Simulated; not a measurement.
Series: mixed sandwiches, spin qubits among them. Isolated molecules, 0 K electronic values unless said otherwise. Each species was relaxed from one start; no search for lower structures was made at this level. Multiplicities of some members were assumed. In the def2 sets, heavy atoms carry core potentials.

Level of theory: r2SCAN-D4/def2-TZVP // r2SCAN-D4/def2-SVP run with an electronic-structure code. All candidates: neutral, multiplicity 1.

```yaml
HOMO: -5.08 eV
LUMO: -1.58 eV
HOMO–LUMO gap: 3.51 eV
```

Question: Which member has these values?
A) CpCr(C7H7)
B) CpSc(cot)
C) CpTi(C7H7) (troticene)
D) CpY(cot)

Answer: B, CpSc(cot). The others give CpCr(C7H7): -3.31 eV, -1.22 eV, 2.09 eV; CpTi(C7H7) (troticene): -4.49 eV, -2.56 eV, 1.93 eV; CpY(cot): -5.02 eV, -1.13 eV, 3.90 eV
